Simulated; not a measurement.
A set of 12 reactions (ligand exchange), with CCSD(T)/CBS values in kJ/mol:

```csv
reaction,ΔE
`[CH3][Hf]([F])([F])[Br]` + H–F → `[F][Hf]([F])([F])[Br]` + CH₄,-211.5
`[CH3][Hf]([F])([F])[Br]` + HCl → `[CH3][Hf]([F])([F])[Cl]` + HBr,1.6
`C[S][Sn][Br]` + HCl → `C[S][Sn][Cl]` + HBr,16.5
`[CH3][Hf]([F])([F])[Br]` + HBr → `[F][Hf]([F])([Br])[Br]` + CH₄,-199.5
`Cl[Si]([SeH])([SeH])[SeH]` + HCl → `Cl[Si](Cl)([SeH])[SeH]` + H₂Se,-28.4
`C[S][Sn][Br]` + CH₃OH → `C[O][Sn][Br]` + CH₃SH,25.4
`[CH3][Hf]([F])([F])[Br]` + H–F → `[CH3][Hf]([F])([F])[F]` + HBr,-12.0
`C[S][Sn][Br]` + `O[SiH3]` → `C[S][Sn][O][SiH3]` + HBr,65.7
`C[S][Sn][Br]` + H–F → `C[S][Sn][F]` + HBr,50.2
`C[S][Sn][Br]` + H–F → `[F][Sn][Br]` + CH₃SH,2.9
`C[S][Sn][Br]` + NH₃ → `[NH2][Sn][Br]` + CH₃SH,57.2
`[CH3][Hf]([F])([F])[Br]` + HCl → `[F][Hf]([F])([Cl])[Br]` + CH₄,-197.9
```

Program: an electronic-structure code. Geometries: PBE0-D4/def2-TZVP. ΔE: electronic, gas phase. CBS: MP2 limit from def2 TZ/QZ plus the TZ coupled-cluster correction, frozen cores. This one scheme is used for every species. Functionals use def2-TZVPP. B3LYP here is the variant with VWN-RPA as its local correlation; programs differ in this. def2 core potentials past Kr. For Br, Hf, Se, Sn outer-core shells are correlated without core-valence functions, which leaves a few kJ/mol of doubt a bond. Scalar relativity is left out up to krypton. One conformer a species, not always the lowest.

Problem. Give the mean, mean absolute and largest difference (level minus CCSD(T)/CBS, kJ/mol) for: r2SCAN-D4, PBE0-D4, B3LYP-D4, ωB97M-V, B2PLYP, PBE0, B3LYP, SCS-MP2/def2-TZVPP, CCSD/def2-TZVPP, HF/def2-QZVPP, MP2/def2-QZVPP, HF/CBS(def2), MP2/CBS(def2), CCSD/CBS(def2). (Estimate.)

Solution. The program gave:
```csv
level,mean,mean absolute,largest
r2SCAN-D4,-5.1,6.0,-16.0
PBE0-D4,1.3,3.4,9.3
B3LYP-D4,-4.5,5.2,-14.2
ωB97M-V,-5.8,6.1,-13.5
B2PLYP,-6.8,6.8,-15.9
PBE0,-0.8,4.0,11.1
B3LYP,-8.3,9.1,-20.7
SCS-MP2/def2-TZVPP,-4.5,4.5,-8.6
CCSD/def2-TZVPP,-3.5,3.9,-9.1
HF/def2-QZVPP,-11.1,12.4,-30.8
MP2/def2-QZVPP,0.8,3.2,-7.1
HF/CBS(def2),-11.3,12.5,-31.4
MP2/CBS(def2),2.3,4.5,8.6
CCSD/CBS(def2),-1.0,1.6,-5.7
```

The largest T1 diagnostic in the set is 0.016, for `C[S][Sn][F]` (customary mark 0.02).

CCSD(T)/CBS is a level of theory with its own doubt, and the functionals carry their triple-zeta basis error, so these figures describe this set and don't rank the functionals.

Wall-clock times of runs on species here (2 to 11 atoms): PBE0-D4/def2-TZVPP single point (24 runs), 0.15 to 13 s each on 2 to 4 threads, plus one NVIDIA H100 GPU for one of the runs; B97M-V/def2-TZVPP single point (23 runs), 0.45 to 16 s each on 2 to 4 threads, plus one NVIDIA H100 GPU for one of the runs; CCSD(T)/def2-QZVPP single point (10 runs), 0.75 to 87 s each on 2 to 4 threads, plus one NVIDIA H100 GPU for 2 of the runs; PBE0-D4/def2-TZVP vibrational analysis (21 runs), 1.2 s to 3.9 min each on 2 to 4 threads, plus one NVIDIA H100 GPU for one of the runs. They ran on various AMD EPYC, Arm Neoverse and Intel Xeon processors (where recorded). Some hosts and some GPUs were shared with other jobs. The program was a development build.
